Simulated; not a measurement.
# Molecular dynamics of BCl₂H₃O

Input:

```yaml
crystal:
  periodic: [false, false, false]
  atoms:
    - { symbol: B, position_ang: [0.074947, 0.221744, 0.118034] }
    - { symbol: O, position_ang: [0.075899, -0.046797, 1.650902] }
    - { symbol: H, position_ang: [-0.853656, -0.225509, 1.920153] }
    - { symbol: Cl, position_ang: [1.531449, -0.427333, -0.693622] }
    - { symbol: Cl, position_ang: [-1.548627, -0.040417, -0.639693] }
    - { symbol: H, position_ang: [0.238809, 1.565824, 0.236114] }
    - { symbol: H, position_ang: [0.14818, 1.17049, 1.193713] }
basis:
  gaussian: { orbitals: "6-31G*" }
hamiltonian:
  xc: pbe
  dispersion: d4
md:
  timestep: 0.5
  n_steps: 200
  ensemble: nve
  temperature: 100.0
  initial_velocities: maxwell_boltzmann
  seed: 2167
```

Run as:

```bash
$ dft run input.yaml --threads 1 --pin off --max-ram 2048MiB --backend cpu --events-out ev --progress --plain --runs-dir out
```

It starts at the highest image of a converged band. Of that band: Neighbouring images differ by up to 1.6 eV, so the band resolves the path poorly. A vibrational analysis at the climbing image gives one clearly imaginary mode, 1276i cm⁻¹: a first-order saddle point.

Output, in part (step lines, the closing report, with atoms numbered from 0):

```
md step     0: t =     0.00 fs  T =   100.0 K  F+E_penalty+E_count = -27804.02043366 eV  E_kin = 0.064630 eV  conserved = -27803.95580366 eV  (25 SCF iters)
md step     1: t =     0.50 fs  T =    99.3 K  F+E_penalty+E_count = -27804.01994944 eV  E_kin = 0.064153 eV  conserved = -27803.95579664 eV  (30 SCF iters)
md step     2: t =     1.00 fs  T =    97.2 K  F+E_penalty+E_count = -27804.01858077 eV  E_kin = 0.062799 eV  conserved = -27803.95578130 eV  (30 SCF iters)
md step     3: t =     1.50 fs  T =    94.1 K  F+E_penalty+E_count = -27804.01656108 eV  E_kin = 0.060801 eV  conserved = -27803.95575993 eV  (30 SCF iters)
md step     4: t =     2.00 fs  T =    90.5 K  F+E_penalty+E_count = -27804.01421911 eV  E_kin = 0.058484 eV  conserved = -27803.95573552 eV  (30 SCF iters)
md step     5: t =     2.50 fs  T =    87.0 K  F+E_penalty+E_count = -27804.01193508 eV  E_kin = 0.056225 eV  conserved = -27803.95571028 eV  (30 SCF iters)
md step     6: t =     3.00 fs  T =    84.2 K  F+E_penalty+E_count = -27804.01010650 eV  E_kin = 0.054421 eV  conserved = -27803.95568521 eV  (29 SCF iters)
md step     7: t =     3.50 fs  T =    82.7 K  F+E_penalty+E_count = -27804.00913220 eV  E_kin = 0.053472 eV  conserved = -27803.95566017 eV  (30 SCF iters)
[... lines left out ...]
Total energy: -27805.58297689 eV, -1021.8363270996 hartree
Atom 0 at     0.010366    -0.500401     0.291931 Å, force    -0.861200     1.634783    -4.055738 eV/Å
Atom 1 at    -0.010642    -0.699429     1.549099 Å, force    -0.125039    -1.236422     4.210276 eV/Å
Atom 2 at    -0.922604    -0.796124     1.899014 Å, force     0.169958     0.137903     0.064619 eV/Å
Atom 3 at     1.511573    -0.362093    -0.582117 Å, force     0.409175    -0.167315    -0.254025 eV/Å
Atom 4 at    -1.547093    -0.034967    -0.549823 Å, force     0.407101    -0.368938     0.034859 eV/Å
Atom 5 at     1.733650     9.514011    -2.590463 Å, force    -0.227926    -0.079046    -0.531138 eV/Å
Atom 6 at     1.433505     9.409863    -3.289752 Å, force     0.227931     0.079035     0.531147 eV/Å
Dipole moment:    -0.222292    -0.139774     0.380586 e Å
```

The steps, from the saved trajectory:

| time (fs) | T (K) | potential energy less start (eV) | conserved less start (meV/atom) |
| --- | --- | --- | --- |
| 0.0 | 100 | 0.000 | 0.00 |
| 3.0 | 84 | 0.010 | 0.02 |
| 6.0 | 118 | -0.011 | 0.04 |
| 9.0 | 335 | -0.151 | 0.04 |
| 12.0 | 796 | -0.449 | 0.04 |
| 15.0 | 1468 | -0.884 | -0.04 |
| 18.0 | 2021 | -1.242 | -0.09 |
| 21.0 | 2266 | -1.400 | -0.03 |
| 24.0 | 2509 | -1.557 | 0.01 |
| 27.0 | 2849 | -1.778 | -0.08 |
| 30.0 | 2834 | -1.767 | -0.07 |
| 33.0 | 2520 | -1.564 | -0.01 |
| 36.0 | 2273 | -1.404 | 0.03 |
| 39.0 | 2240 | -1.383 | 0.01 |
| 42.0 | 2273 | -1.405 | -0.06 |
| 45.0 | 2081 | -1.281 | -0.05 |
| 48.0 | 1888 | -1.155 | 0.07 |
| 51.0 | 2177 | -1.342 | -0.02 |
| 54.0 | 2470 | -1.532 | -0.08 |
| 57.0 | 2442 | -1.514 | -0.03 |
| 60.0 | 2353 | -1.456 | 0.00 |
| 63.0 | 2458 | -1.524 | 0.01 |
| 66.0 | 2698 | -1.680 | -0.04 |
| 69.0 | 2715 | -1.691 | -0.09 |
| 72.0 | 2347 | -1.452 | -0.01 |
| 75.0 | 2077 | -1.278 | 0.03 |
| 78.0 | 2130 | -1.312 | -0.04 |
| 81.0 | 2119 | -1.305 | -0.01 |
| 84.0 | 2041 | -1.255 | 0.02 |
| 87.0 | 2106 | -1.297 | 0.01 |
| 90.0 | 2358 | -1.459 | -0.01 |
| 93.0 | 2661 | -1.656 | -0.04 |
| 96.0 | 2753 | -1.715 | -0.07 |
| 99.0 | 2566 | -1.594 | 0.01 |

All steps were run. The conserved energy stayed within 0.11 meV per atom of its start (net change 0.038 meV per atom), so the integration is sound. The kinetic energy rose, since the run started high on the potential surface and went downhill. It ends in pieces (BCl2HO + H2), so much of that is their flight and rotation, not heat. A run of 0.1 ps of so small a system gives no equilibrium averages. The orbitals stay closed-shell, which can raise the energy where a bond breaks towards radicals; this wasn't checked here.

Between its relaxed ends the band would form B1–H6, O2–H7 and break H6–H7. These pairs go: B1–H6 1.36 → 10.56 Å, O2–H7 1.30 → 11.30 Å, H6–H7 1.04 → 0.77 Å. In the last frame they stand as before the step (other bonds may differ from the relaxed reactants and products). Also parted: B1–H7 1.44 → 10.63 Å. It ends as BCl2HO + H2. Pairs count as bonded within 1.25 times the sum of covalent radii (0.12 Å more for H–H).

Last frame:

```xyz
7
Properties=species:S:1:pos:R:3
B 0.010 -0.500 0.292
O -0.011 -0.699 1.549
H -0.923 -0.796 1.899
Cl 1.512 -0.362 -0.582
Cl -1.547 -0.035 -0.550
H 1.734 9.514 -2.591
H 1.433 9.410 -3.290
```

Time of the run: 5.7 min on 1 thread of Arm Neoverse V2 (shared host), peak memory 0.12 GiB.
